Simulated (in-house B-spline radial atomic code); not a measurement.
## Bh6+: [Rn] 5f14 6d1

Computed with a radial B-spline atomic code at the basis-set limit: Dirac-Hartree-Fock, average of configuration, Fermi nucleus of rms radius 5.97332 fm.

Screening seen three ways: the hydrogenic charge with the same mean radius, Z_r = [3n² - l(l+1)]/(2<r>), the one with the same energy, Z_e = n√(-2ε), and Slater's rules. Values are occupation-weighted means over j. An effective charge above Z reflects the relativistic contraction of the inner shells.

```tsv
shell	electrons	ε (eV)	<r> (bohr)	Z_r	Z_e	Slater
1s	2	-170310	0.0107	140.23	111.88	106.70
2s	2	-34126	0.04393	136.58	100.16	102.85
2p	6	-27497	0.04292	116.50	89.91	102.85
3s	2	-9173.5	0.1157	116.73	77.90	95.75
3p	6	-7343	0.1223	102.21	69.69	95.75
3d	10	-5714.5	0.1147	91.55	61.48	85.85
4s	2	-2650.4	0.2486	96.52	55.83	79.25
4p	6	-2039.6	0.2716	84.68	48.97	79.25
4d	10	-1433.8	0.2841	73.92	41.06	67.85
4f	14	-910.16	0.2719	66.20	32.72	56.45
5s	2	-723.85	0.5007	74.89	36.47	49.35
5p	6	-519.26	0.5661	64.48	30.89	49.35
5d	10	-304.67	0.653	52.83	23.66	35.85
6s	2	-183.06	1.056	51.15	22.01	17.35
6p	6	-124.96	1.269	41.77	18.18	17.35
5f	14	-118.82	0.8185	38.49	14.78	24.45
6d	1	-72.844	1.702	29.97	13.88	7.00
```

The least bound orbital is 6d5/2 at -71.91 eV, and it is also the most diffuse (<r> = 1.729 bohr).

Spin-orbit splittings of the orbital energies (j = l + 1/2 above j = l - 1/2 when positive): 2p 8397 eV, 3p 2024 eV, 3d 363.2 eV, 4p 571.5 eV, 4d 97.14 eV, 4f 27.66 eV, 5p 155.4 eV, 5d 23.12 eV, 6p 32 eV, 5f 4.302 eV, 6d 2.339 eV.

For the 1s electron the small component carries 18.3 % of the norm, the zero-frequency Breit interaction raises the level by 883.1 eV, self-energy by 672.7 eV, and vacuum polarisation lowers it by 215.9 eV.

The density falls to 0.001 bohr⁻³ at 2.961 bohr; Σ<r²> = 38.179 bohr² gives, by the non-relativistic formula and without the paramagnetism of open shells, a Langevin diamagnetic susceptibility of -30.24×10⁻⁶ cm³/mol.

Cost: a run of the calculation behind this took 1.5 s on one thread (processor not recorded).
